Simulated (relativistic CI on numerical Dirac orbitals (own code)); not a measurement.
## What each ingredient does to the levels of Mc¹¹⁴⁺

Base calculation: Dirac-Coulomb-Breit CI, orbitals from a KLI potential per configuration, a model potential for QED.

Configuration list: 1s, 2s, 2p, 3s, 3p, 3d, 4s, 4p, 4d, 4f, 5s, 5p, 5d, 5f, 5g, 6s, 6p, 6d. Levels of other configurations are missing.

Variants: (1) QED terms removed; (2) non-relativistic limit. Shifts of the energy above 1s 2S_1/2, in eV, for the lowest level and the first level of each name with at least 55 % of one term (blank where a level changes its place among those of its configuration and J or its character, or is not in the variant):

```csv
Level,Base,Δ(1),Δ(2)
1s 2S_1/2,0,0,0
2p 2P°_1/2,168251,+519,-33341
2s 2S_1/2,168778,+443,-33863
2p 2P°_3/2,182970,+535,-48060
3p 2P°_1/2,204434,+557,-44533
3s 2S_1/2,204585,+533,-44683
3d 2D_3/2,208806,+568,-48905
3p 2P°_3/2,208815,+559,-48914
3d 2D_5/2,209699,+566,-49798
4p 2P°_1/2,216370,+564,-47723
4s 2S_1/2,216431,+554,-47782
4d 2D_3/2,218168,+568,-49520
4p 2P°_3/2,218171,+564,-49524
4f 2F°_5/2,218549,+569,-49901
4d 2D_5/2,218550,+567,-49902
4f 2F°_7/2,218724,+568,-50076
5p 2P°_1/2,221611,+566,-48915
5s 2S_1/2,221641,+562,-48944
5d 2D_3/2,222509,+568,-49813
5p 2P°_3/2,222511,+566,-49815
5f 2F°_5/2,222705,+568,-50009
5d 2D_5/2,222706,+568,-50009
```

Cost: 3 timed runs behind this needed 0.22 to 1.7 s of wall time each, on one thread (processor not recorded).
